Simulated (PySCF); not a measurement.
## Basis-set dependence of population analyses: `FC[C@@]12C[C@@H]1[C@@H]2F`

Species: C₅H₆F₂.
Z-matrix (Å and degrees, PBE0-D3(BJ)/def2-SVP geometry), rows numbered from 1:
```
F 
C   1  1.3745
C   2  1.4853  1  110.25
C   3  1.4950  2  130.19  1  -134.54
C   4  1.4928  3   60.24  2   120.17
C   3  1.4725  2  129.90  1    28.89
F   6  1.3654  3  121.32  5  -110.39
H   2  1.1042  1  108.96  3  -120.61
H   2  1.1034  1  108.17  3   121.86
H   4  1.0965  3  116.31  5  -106.83
H   4  1.0956  3  119.08  5   109.50
H   5  1.0900  3  130.17  4   118.30
H   6  1.0956  3  116.97  5   108.49
```

PBE0 throughout (PySCF), one geometry, spherical d and f functions. Geometry: PBE0-D3(BJ)/def2-SVP, one conformer, isolated molecule. The first 7 of 13 kinds of atom are listed.

Mulliken charges (e):

```
        basis  functions      F1      C2      C3      C4      C5      C6      F7
       STO-3G         41  -0.110  -0.040  -0.052  -0.151  -0.124  +0.031  -0.101
        6-31G         75  -0.343  +0.001  -0.060  -0.357  -0.136  +0.106  -0.327
     pcSseg-0         75  -0.390  +0.080  -0.435  -0.369  -0.272  +0.197  -0.357
       6-31G*        110  -0.340  +0.014  -0.003  -0.406  -0.170  +0.157  -0.336
      cc-pVDZ        128  -0.241  +0.278  -0.295  +0.046  -0.096  +0.275  -0.223
     def2-SVP        128  -0.277  +0.400  -0.342  +0.002  -0.067  +0.237  -0.247
  aug-cc-pVDZ        215  -0.453  +0.929  +0.237  +0.765  +0.498  +0.846  -0.589
6-311+G(2d,p)        225  -0.252  -0.335  +0.470  -0.449  -0.001  +0.035  -0.306
    def2-TZVP        253  -0.227  +0.011  -0.045  -0.193  -0.141  +0.110  -0.218
      cc-pVTZ        294  -0.223  +0.155  -0.048  -0.243  -0.115  +0.135  -0.218
     IGLO-III        305  -0.268  -0.068  +0.170  -0.260  -0.080  +0.132  -0.294
```

IAO charges (e):

| basis | functions | F1 | C2 | C3 | C4 | C5 | C6 | F7 |
| --- | --- | --- | --- | --- | --- | --- | --- | --- |
| STO-3G | 41 | -0.138 | -0.102 | -0.060 | -0.251 | -0.158 | +0.024 | -0.127 |
| 6-31G | 75 | -0.307 | -0.001 | -0.030 | -0.279 | -0.160 | +0.125 | -0.300 |
| pcSseg-0 | 75 | -0.299 | +0.008 | -0.053 | -0.273 | -0.165 | +0.126 | -0.286 |
| 6-31G* | 110 | -0.315 | +0.038 | -0.032 | -0.262 | -0.160 | +0.162 | -0.309 |
| cc-pVDZ | 128 | -0.317 | +0.036 | -0.028 | -0.265 | -0.163 | +0.159 | -0.311 |
| def2-SVP | 128 | -0.319 | +0.041 | -0.028 | -0.257 | -0.156 | +0.162 | -0.312 |
| aug-cc-pVDZ | 215 | -0.332 | +0.035 | -0.024 | -0.271 | -0.165 | +0.158 | -0.326 |
| 6-311+G(2d,p) | 225 | -0.333 | +0.034 | -0.025 | -0.271 | -0.164 | +0.158 | -0.327 |
| def2-TZVP | 253 | -0.332 | +0.038 | -0.026 | -0.271 | -0.165 | +0.162 | -0.325 |
| cc-pVTZ | 294 | -0.329 | +0.037 | -0.026 | -0.272 | -0.166 | +0.161 | -0.323 |
| IGLO-III | 305 | -0.333 | +0.035 | -0.025 | -0.272 | -0.165 | +0.159 | -0.327 |

Hirshfeld charges (e):

| basis | functions | F1 | C2 | C3 | C4 | C5 | C6 | F7 |
| --- | --- | --- | --- | --- | --- | --- | --- | --- |
| STO-3G | 41 | -0.081 | +0.073 | -0.046 | -0.025 | -0.062 | +0.068 | -0.073 |
| 6-31G | 75 | -0.134 | +0.043 | -0.022 | -0.063 | -0.057 | +0.051 | -0.132 |
| pcSseg-0 | 75 | -0.125 | +0.037 | -0.017 | -0.065 | -0.052 | +0.050 | -0.122 |
| 6-31G* | 110 | -0.121 | +0.039 | -0.021 | -0.064 | -0.057 | +0.048 | -0.121 |
| cc-pVDZ | 128 | -0.107 | +0.029 | -0.022 | -0.070 | -0.058 | +0.041 | -0.108 |
| def2-SVP | 128 | -0.113 | +0.029 | -0.019 | -0.071 | -0.057 | +0.044 | -0.115 |
| aug-cc-pVDZ | 215 | -0.115 | +0.025 | -0.030 | -0.077 | -0.062 | +0.038 | -0.121 |
| 6-311+G(2d,p) | 225 | -0.119 | +0.030 | -0.033 | -0.072 | -0.060 | +0.040 | -0.124 |
| def2-TZVP | 253 | -0.115 | +0.026 | -0.028 | -0.074 | -0.060 | +0.040 | -0.120 |
| cc-pVTZ | 294 | -0.112 | +0.025 | -0.025 | -0.074 | -0.060 | +0.040 | -0.117 |
| IGLO-III | 305 | -0.115 | +0.025 | -0.029 | -0.077 | -0.061 | +0.038 | -0.120 |

Q: Which scheme is steadiest as the basis changes?

A: Largest range over the bases for any column: Hirshfeld 0.06 e, IAO 0.20 e, Mulliken 1.26 e. Hirshfeld charges move least and Mulliken charges most, counted in e. Without the minimal STO-3G basis the ranges are Hirshfeld 0.03, IAO 0.04, Mulliken 1.26 e.

Q: How much do the charges still move between the two largest bases, cc-pVTZ and IGLO-III?

A: At most, over all atoms: Mulliken 0.223 e, IAO 0.004 e, Hirshfeld 0.004 e.

Q: What do the same runs give for the total energy, the frontier levels and the dipole moment?

A: 
```tsv
basis	energy (Eh)	HOMO (eV)	LUMO (eV)	μ (D)
STO-3G	-388.0999	-5.03	5.38	1.28
6-31G	-393.2080	-7.75	1.98	2.39
pcSseg-0	-392.3881	-8.13	1.68	2.45
6-31G*	-393.3122	-7.57	2.15	1.98
cc-pVDZ	-393.3437	-7.68	1.89	2.01
def2-SVP	-393.0333	-7.79	1.79	2.08
aug-cc-pVDZ	-393.3752	-7.85	-0.06	2.21
6-311+G(2d,p)	-393.4434	-7.88	0.32	2.24
def2-TZVP	-393.4811	-7.83	1.32	2.14
cc-pVTZ	-393.4643	-7.80	1.30	2.09
IGLO-III	-393.4878	-7.86	0.79	2.19
```

The dipole is fixed by the density alone, so its range of 1.17 D shows that the density itself changes with the basis, not only its division among atoms.

Cost: 11 timed runs behind this (inputs of 13 atoms) took 3.1 to 40 s of wall time each (median 11 s), on one thread of Arm Neoverse V2. For example: PBE0/STO-3G NMR shielding, 3.1 s; PBE0/6-31G NMR shielding, 6 s; PBE0/def2-SVP NMR shielding, 10 s; PBE0/aug-cc-pVDZ NMR shielding, 24 s; PBE0/def2-TZVP NMR shielding, 30 s; PBE0/cc-pVTZ NMR shielding, 40 s. Each time covers all that its run computed. The hosts were shared with other jobs, which can slow a run.
